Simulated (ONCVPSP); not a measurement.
## LDA (Perdew-Zunger) ONCV dataset for cadmium, scalar-relativistic all-electron reference.

ONCVPSP 4.0.1 input, shortened (lines: element, Z, core and valence counts, functional; n l f; lmax; l rc ep ncon nbas qcut; lloc lpopt rc5 dvloc0; l nproj debl; icmod fcfact rcfact), LDA (Perdew-Zunger), scalar-relativistic:

```
  Cd 48.00    6    3        3      upf
    1    0    2.00
    2    0    2.00
    2    1    6.00
    3    0    2.00
    3    1    6.00
    3    2   10.00
    4    0    2.00
    4    1    6.00
    4    2   10.00
    2
    0    0.90    0.00    4    7    6.00
    1    0.95    0.00    5    9    9.80
    2    1.25    0.00    4    7    7.40
    4    3    0.85   -1.00
    0    2    2.00
    1    2    0.70
    2    1    3.70
    3    2.50    1.65
```

In the s channel the program set the typed energies aside and used -4.588, 0.250 Ha. In the p channel the program set the typed energies aside and used -3.161, 0.250 Ha.

All-electron outer shells of the reference configuration (LDA (Perdew-Zunger), scalar-relativistic, ld1.x):

```csv
shell,level (eV),outermost node (bohr),outermost maximum (bohr)
4s,-124.86,0.43,0.79
4p,-86.02,0.43,0.84
4d,-30.71,0.42,0.98
```

Calculated quality:

- Cutoffs needed: 147 Ha and 208 Ha (the cutoffs (Ha) at which the residual kinetic energy of the hardest occupied pseudo-wave falls to 1 and 0.1 mHa per electron)
- Ghost test: no bound ghost flagged; GHOST(+) flagged for s at 337.0 eV
- Configuration tests: 1 of 4 tests not solved or not reliable
- rms error of d²Exc/dni dnj: 4.40 mHa without and 0.36 mHa with the model core

Generation and tests took about 4.2 s on one core of a shared server CPU.
